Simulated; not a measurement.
Program: an electronic-structure code.

Input:

```yaml
crystal:
  periodic: [false, false, false]
  atoms:
    - { symbol: W, position_ang: [0.14893, 0.062798, 0.708487] }
    - { symbol: O, position_ang: [-1.293465, -0.490824, 1.835323] }
    - { symbol: H, position_ang: [-2.218976, -0.245506, 1.954288] }
    - { symbol: H, position_ang: [1.912674, -0.046981, 0.074825] }
    - { symbol: H, position_ang: [0.596125, 1.449139, -0.150218] }
    - { symbol: H, position_ang: [-1.055623, 0.856257, -0.139191] }
    - { symbol: H, position_ang: [0.543948, -1.476382, 0.130831] }
    - { symbol: H, position_ang: [0.207958, -0.124923, -0.969741] }
    - { symbol: O, position_ang: [1.321301, 1.139117, 2.069756] }
    - { symbol: Al, position_ang: [2.881993, 1.027836, 1.02663] }
    - { symbol: H, position_ang: [3.909263, 0.104904, 1.810777] }
    - { symbol: H, position_ang: [3.279479, 2.376848, 0.314661] }
    - { symbol: H, position_ang: [1.284296, 0.824618, 2.985771] }
basis:
  gaussian: { orbitals: def2-SVP }
hamiltonian:
  xc: b3lyp
neb:
  order_check: false
  images: 4
  f_tol: 0.05
  max_iterations: 8
  climbing: false
  final_atoms:
    - { symbol: W, position_ang: [0.45356816, -0.18941117, -0.36223111] }
    - { symbol: O, position_ang: [0.66784098, 1.10156095, 2.74119022] }
    - { symbol: H, position_ang: [0.01786819, 0.49708626, 2.30206437] }
    - { symbol: H, position_ang: [0.15445888, -1.82185499, 0.03070025] }
    - { symbol: H, position_ang: [-0.76796959, 1.00622803, -0.39888564] }
    - { symbol: H, position_ang: [-0.66621907, -0.37221106, 0.95478922] }
    - { symbol: H, position_ang: [0.68389945, -1.29231072, -1.63666695] }
    - { symbol: H, position_ang: [0.10962037, 0.44219551, -1.90622868] }
    - { symbol: O, position_ang: [1.98014643, 0.43327378, 0.35391682] }
    - { symbol: Al, position_ang: [2.51697586, 1.07250033, 1.98031533] }
    - { symbol: H, position_ang: [3.30327413, -0.01472324, 2.80631168] }
    - { symbol: H, position_ang: [2.82469929, 2.62398512, 1.97549085] }
  initial_path: idpp
```

Run as:

```bash
$ dft run input.yaml --threads 4 --pin off --max-ram 5120MiB --backend cpu --events-out ev --progress --plain --runs-dir out
```

Problem. Does this input run?

Solution. The program refused the input.

```
Error: invalid value for `neb.final_atoms`: lists 12 atoms but crystal.atoms has 13 — the final endpoint must contain the same atoms in the same order
```

Cost: the B3LYP/def2-SVP path search behind this (13 atoms in its input) lasted 0.02 s of wall time on 4 threads of Arm Neoverse V2. The host was shared, and the program was a development build.
